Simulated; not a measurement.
`C=[N][SnH2][CH3]` + `C#CS` → `C#CSC` + `C=[N][SnH3]`  (substitution at a C–Sn bond)

Isolated molecules relaxed with PBE0-D4/def2-TZVP; ΔE leaves out vibrations. CCSD(T)/CBS adds triple-zeta CCSD(T) − MP2 to the extrapolated MP2 energy (def2 sets, frozen cores). This one scheme is used for every species. DFT in def2-TZVPP. B3LYP here is the variant with VWN-RPA as its local correlation; programs differ in this. Elements past krypton have def2 core potentials. For Sn outer-core shells are correlated without core-valence functions, which leaves a few kJ/mol of doubt a bond. One conformer a species, not always the lowest.

| level | ΔE (kcal/mol) | difference from CCSD(T)/CBS |
| --- | --- | --- |
| r2SCAN-D4 | 5.6 | -2.3 |
| PBE0-D4 | 5.6 | -2.3 |
| B3LYP-D4 | 5.8 | -2.1 |
| ωB97X-V | 5.9 | -2.0 |
| ωB97M-V | 6.3 | -1.6 |
| PBE | 5.3 | -2.6 |
| r2SCAN | 5.6 | -2.3 |
| HF/def2-TZVPP | 5.5 | -2.4 |
| MP2/def2-TZVPP | 7.7 | -0.2 |
| SCS-MP2/def2-TZVPP | 7.2 | -0.7 |
| CCSD(T)/def2-TZVPP | 7.4 | -0.5 |
| HF/def2-QZVPP | 5.5 | -2.4 |
| MP2/def2-QZVPP | 8.0 | 0.1 |
| SCS-MP2/def2-QZVPP | 7.5 | -0.4 |
| HF/CBS(def2) | 5.5 | -2.4 |
| MP2/CBS(def2) | 8.3 | 0.4 |
| CCSD(T)/CBS | 7.9 | 0 |

Largest T1 diagnostic among the species: 0.014.

In def2-TZVPP, CCSD(T) changes the Hartree–Fock value by +1.9 kcal/mol (the triples alone add −0.1 kcal/mol) and MP2 changes it by +2.2 kcal/mol.

CCSD(T)/CBS has its own doubt, a few kJ/mol and more with outer-core shells, so smaller differences from it don't rank the levels.

Wall times of runs on species here (5 to 11 atoms): PBE0-D4/def2-TZVPP single point (4 runs), 1.9 to 2.9 s each on 2 to 4 threads; wB97X-V/def2-TZVPP single point (4 runs), 5.5 to 9 s each on 2 to 4 threads; PBE0-D4/def2-TZVP relaxation (4 runs), 15 to 34 s each on 2 to 4 threads; CCSD(T)/def2-QZVPP single point, 2.2 min on 2 threads. They ran on Arm Neoverse V1 or Arm Neoverse V2 (where recorded). Some hosts were shared, so the times are rough. The program was a development build.
